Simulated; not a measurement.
Compare A (`C/C=C\BCl`) with its isomer B (`C=CB(C)Cl`).

Program: an electronic-structure code. Geometries: PBE0-D4/def2-TZVP. ΔE: electronic, gas phase. CCSD(T)/CBS adds triple-zeta CCSD(T) − MP2 to the extrapolated MP2 energy (def2 sets, frozen cores). Functionals use def2-TZVPP. One conformer a species, not always the lowest.

Question: Which isomer does CCSD(T)/CBS put lower? Give the gap. (Estimate.)

Answer: The calculation gave: B, by 38.6 kJ/mol.

Question: Give E(B) − E(A) in kJ/mol with r2SCAN-D4, CCSD(T)/def2-TZVPP, ωB97M-V, MP2/def2-TZVPP, HF/def2-TZVPP, CCSD/def2-TZVPP, PBE0-D4. (Best estimate.)

Answer: The calculation gave: r2SCAN-D4 -36.4, CCSD(T)/def2-TZVPP -37.4, ωB97M-V -38.6, MP2/def2-TZVPP -37.6, HF/def2-TZVPP -33.3, CCSD/def2-TZVPP -37.4, PBE0-D4 -34.9. None reverses the order clearly.

Largest T1 diagnostic: 0.012.

In def2-TZVPP, CCSD(T) changes the Hartree–Fock value by −4.1 kJ/mol (the triples alone add +0.0 kJ/mol) and MP2 changes it by −4.3 kJ/mol.

Wall times of runs on species here (11 atoms): PBE0-D4/def2-TZVPP single point (2 runs), 2.3 to 2.6 s each; CCSD(T)/def2-TZVPP single point (2 runs), 1.8 to 2.2 min each. They ran on 4 threads of Arm Neoverse V1 or Arm Neoverse V2. The hosts were shared, so the times are rough. The program was a development build.
